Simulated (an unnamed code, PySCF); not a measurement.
C₂H₉BGeO, singlet, at a GFN2-xTB geometry, with bond 11-4 at 1.8 times its length. Base run: CASSCF(2,3)/STO-3G (PySCF).

PySCF was given this input:
```python
from pyscf import gto, scf, mcscf
import numpy

mol = gto.M(
    atom='''
Ge    1.301748   -0.607183   -0.045567
O    -0.039702    0.450078    0.190044
B    -1.351500    0.667638    0.063875
C    -1.930272    2.065030    0.561116
C    -2.331571   -0.419888   -0.561553
H     0.923136   -1.889082   -0.739104
H     1.811529   -0.864792    1.338824
H     2.255960    0.201039   -0.869600
H    -2.212263    2.678281   -0.292878
H    -2.828060    1.938907    1.161215
H    -0.629501    3.082016    1.609677
H    -1.788244   -1.247236   -1.017357
H    -2.975927   -0.836614    0.210637
H    -2.988295    0.009656   -1.314329
''',
    basis='sto-3g',
    charge=0,
    spin=0,
    verbose=3,
)

mf = scf.RHF(mol)
mf.kernel()
mc = mcscf.CASSCF(mf, 3, 2)
mc.fix_spin_(ss=0.0)
mc.kernel()
occ = numpy.linalg.eigvalsh(mc.fcisolver.make_rdm1(mc.ci, mc.ncas, mc.nelecas))[::-1]
ss = mc.fcisolver.spin_square(mc.ci, mc.ncas, mc.nelecas)[0]
print('natural occupations', occ.round(4), ' <S^2>', round(ss, 4))
```

Programs used: unnamed code, PySCF; a row that names a program was run with it.

Variants of this job, named by their change:

```csv
change,ΔE vs base (mEh),natural occupations,<S^2> of the state
base,0.000,1.72 0.28 0.00,0.00
start = MP2 natural orbitals,-0.036,1.72 0.28 0.00,0.00
"active space = 10 electrons, 9 orbitals",…,…,0.00
state_average = 2 states,…,-,-
solver = newton,0.000,1.72 0.28 0.00,0.00
correction = SC-NEVPT2,-210.6,1.72 0.28 0.00,0.00
conv_tol = 1e-5,0.000,1.72 0.28 0.00,0.00
orbitals = fixed (CASCI); correction = SC-NEVPT2,-210.0,1.79 0.21 0.00,0.00
code = unnamed,-0.009,-,-
"active space = 6 electrons, 5 orbitals",…,…,0.00
fix_spin_ = off,0.000,1.72 0.28 0.00,0.00
```

Question: Fill in the missing entries.

Answer: 
- active space = 10 electrons, 9 orbitals, ΔE vs base (mEh): -61.772
- active space = 10 electrons, 9 orbitals, natural occupations: 2.00 1.99 1.98 1.96 1.73 0.27 0.04 0.02 0.02
- state_average = 2 states, ΔE vs base (mEh): 25.825
- active space = 6 electrons, 5 orbitals, ΔE vs base (mEh): -12.245
- active space = 6 electrons, 5 orbitals, natural occupations: 2.00 1.98 1.73 0.27 0.02

Active orbitals are taken around the Fermi level unless the row says otherwise; CASSCF can end in different local minima, and two programs can end on different orbitals. State-averaged rows give the lowest state.
